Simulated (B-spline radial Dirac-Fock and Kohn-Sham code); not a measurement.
## Neutral livermorium: differential elastic cross section for electrons at 1 keV

Calculated with an atomic code on a B-spline grid, using relativistic (Dirac) partial waves in the static field of the Dirac-Fock atom with Furness-McCarthy exchange, without polarisation or absorption potentials.

```
θ (°)  dσ/dΩ (a₀²/sr)  Sherman function
    0             245             0.000
    1             235             0.000
    2             209             0.000
    3             174            -0.001
    5             104            -0.001
    7            56.6            -0.002
   10            22.4            -0.002
   15            6.41             0.011
   20            3.11             0.037
   25            1.99             0.042
   30            1.25             0.012
   40           0.340            -0.215
   50           0.336             0.002
   60           0.458             0.217
   70           0.180             0.448
   80          0.0175            -0.989
   90           0.265            -0.273
  100           0.391            -0.129
  110           0.142            -0.100
  120          0.0172            -0.605
  130           0.227            -0.095
  140           0.278            -0.064
  150          0.0369            -0.087
  160           0.150             0.026
  170           0.839             0.003
  180            1.27             0.000
```

The total elastic cross section is 13.4 a₀², the first transport cross section 2.91 a₀² and the second, weighted with (3/2) sin²θ, 3.39 a₀². The mean deflection is ⟨1 − cos θ⟩ = 0.218, and 11 % of the collisions scatter beyond 90°.

On this grid of angles the cross section has minima near 50°, 80°, 120°, 150°, from interference among the few low partial waves with large phase shifts.
